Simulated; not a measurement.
Gas-phase electronic energies from the program, PBE0-D4/def2-TZVP geometries. CCSD(T)/CBS is the MP2 limit (def2-TZVPP, def2-QZVPP) plus CCSD(T) − MP2 in def2-TZVPP, frozen cores. This one scheme is used for every species. DFT in def2-TZVPP. B3LYP here is the variant with VWN-RPA as its local correlation; programs differ in this. For Se outer-core shells are correlated without core-valence functions, which leaves a few kJ/mol of doubt a bond. Scalar relativity is left out up to krypton. Each species was taken in one conformer, which may not be the lowest.

Consider the substitution at a C–Si bond: `C[SiH3]` + `C#C[SeH]` → `C#C[Se]C` + SiH₄.

| level | ΔE (kJ/mol) | difference from CCSD(T)/CBS |
| --- | --- | --- |
| LDA (SPW92) | 36.8 | 4.5 |
| PBE-D4 | 31.2 | -1.1 |
| revPBE-D4 | 28.7 | -3.6 |
| B97M-V | 36.9 | 4.6 |
| r2SCAN0-D4 | 35.4 | 3.1 |
| ωB97X-V | 32.9 | 0.6 |
| B2PLYP | 31.2 | -1.1 |
| PBE | 32.4 | 0.1 |
| BLYP | 30.1 | -2.2 |
| r2SCAN | 34.4 | 2.1 |
| B3LYP | 32.5 | 0.2 |
| r2SCANh | 35.1 | 2.8 |
| BHLYP | 34.3 | 2.0 |
| MP2/def2-TZVPP | 28.7 | -3.6 |
| CCSD(T)/def2-TZVPP | 30.4 | -1.9 |
| HF/def2-QZVPP | 32.6 | 0.3 |
| CCSD(T)/CBS | 32.3 | 0 |

Largest T1 diagnostic among the species: 0.011.

Leaving LDA and LC-ωPBE aside and taking each functional with its dispersion term where it has one, the values, not all of them listed here, spread over 9.3 kJ/mol, from BLYP-D4 to B97M-V. LDA lies +4.4 kJ/mol from PBE without D4. From BLYP to BHLYP (50 % exact exchange), in def2-TZVPP and without D4, ΔE moves by +4.2 kJ/mol.

CCSD(T)/CBS has its own doubt, a few kJ/mol and more with outer-core shells, so smaller differences from it don't rank the levels.

Wall times of runs on species here (5 to 8 atoms): BLYP-D4/def2-TZVPP single point (4 runs), 0.5 to 2.4 s each; LC-wPBE/def2-TZVPP single point (3 runs), 0.75 to 3 s each; PBE0-D4/def2-TZVP relaxation (4 runs), 2 to 24 s each; PBE0-D4/def2-TZVP vibrational analysis (4 runs), 9 s to 2.3 min each. They ran on 2 to 4 threads of various AMD EPYC and Arm Neoverse processors (where recorded). Some hosts were shared with other jobs. The program was a development build.
